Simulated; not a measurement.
Wavefunction ladder for `O/C=[C](\S)[InH2]`

```
atom   x (Å)   y (Å)   z (Å)
  O1  -0.055  -1.813  -1.529
  C2  -0.232  -0.571  -1.086
  C3  -0.025  -0.128   0.172
  S4   0.434  -1.378   1.358
 In5  -0.419   1.900   0.660
  H6   0.255  -2.334  -0.763
  H7  -0.577   0.093  -1.875
  H8   1.751  -1.115   1.435
  H9  -0.954   2.898  -0.642
 H10  -0.179   2.448   2.270
```

Charge 0, multiplicity 1. Correlated methods include outer-core shells of In, which these sets cover unevenly. In: def2 effective core potential. The structure was optimised at the PBE0-D4/def2-TZVP level. It is one conformer, not always the lowest. Frozen core, restricted reference, the Gaussian-basis code of the program.

```csv
basis,HF (Eh),MP2 corr.,CCSD corr.,(T),CCSD(T) total
def2-SVP,-739.94214,?,-0.72148,-0.02514,?
def2-TZVPP,-740.26913,-1.03250,?,?,?
def2-QZVPP,-740.28865,?,–,–,–
```

Q: Fill in the withheld values. (An estimate is asked.)

A: The calculation gave: def2-SVP MP2 corr.: -0.67447; def2-SVP CCSD(T) total: -740.68876; def2-TZVPP CCSD corr.: -1.06064; def2-TZVPP (T): -0.04540; def2-TZVPP CCSD(T) total: -741.37517; def2-QZVPP MP2 corr.: -1.27599.

Wall-clock times of runs on this molecule (10 atoms): PBE0-D4/def2-SVP single point, 1.6 s; CCSD(T)/def2-SVP single point, 7.5 s; PBE0-D4/def2-TZVP relaxation, 92 s; PBE0-D4/def2-TZVP vibrational analysis, 3.5 min. They ran on 4 threads of Intel Xeon Platinum 8259CL. The hosts were shared with other jobs. The program was a development build.
